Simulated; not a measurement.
Stretching the C5–H7 bond in C2H5B (SMILES BC=C) (multiplicity 1 held, fragments rigid). Energies count from the point at 1.086 Å.
Geometry at that point (charge 0, multiplicity 1):
```xyz
8

B     -0.192     0.135     1.342
H     -0.504     1.285     1.411
H     -0.137    -0.515     2.340
C      0.127    -0.467    -0.033
C      0.061     0.277    -1.148
H      0.415    -1.510    -0.141
H      0.281    -0.119    -2.135
H     -0.221     1.323    -1.101
```

Restricted levels (R-, RO-) in cc, def2 and unpolarised 6-31G sets keep to the state of the molecule at rest. Active spaces are followed from a long bond inwards. Levels need not reach the same state.

Correlated levels freeze the cores.

Programs: an electronic-structure code (Gaussian basis) for Hartree–Fock, density functionals and correlated methods. Values without a source in brackets are computed.

R-PBE/cc-pVTZ gives 580.2 kJ/mol for the energy at R = 3.474 Å.

Question: How do the other levels lie against it? Give each less PBE: R-r2SCAN/cc-pVTZ, R-wB97X-V/cc-pVTZ, R-MP2/cc-pVTZ, R-CCSD(T)/cc-pVTZ, SC-NEVPT2 on CASSCF(2,2)/cc-pVTZ, FIC-MRCISD+Q on CASSCF(2,2)/cc-pVTZ.

Answer: R-r2SCAN/cc-pVTZ 36.9; R-wB97X-V/cc-pVTZ 150.0; R-MP2/cc-pVTZ 38.0; R-CCSD(T)/cc-pVTZ -139.5; SC-NEVPT2 on CASSCF(2,2)/cc-pVTZ -100.0; FIC-MRCISD+Q on CASSCF(2,2)/cc-pVTZ -94.2 kJ/mol. 3 of 6 lie above PBE; the widest gap is to R-wB97X-V/cc-pVTZ. R-CCSD(T) falls below both multireference levels here because restricted coupled cluster fails on a bond stretched this far, where its curve tends to turn over; its value is not the bond's true energy.

Doubts at one or more of the structures used: a restricted determinant that unrestricted orbitals would lower (R-PBE/cc-pVTZ, R-r2SCAN/cc-pVTZ, R-wB97X-V/cc-pVTZ, R-MP2/cc-pVTZ, R-CCSD(T)/cc-pVTZ); other coupled-cluster roots lie near (R-CCSD(T)/cc-pVTZ); T1 above 0.05 (R-CCSD(T)/cc-pVTZ).

The program is an electronic-structure code.
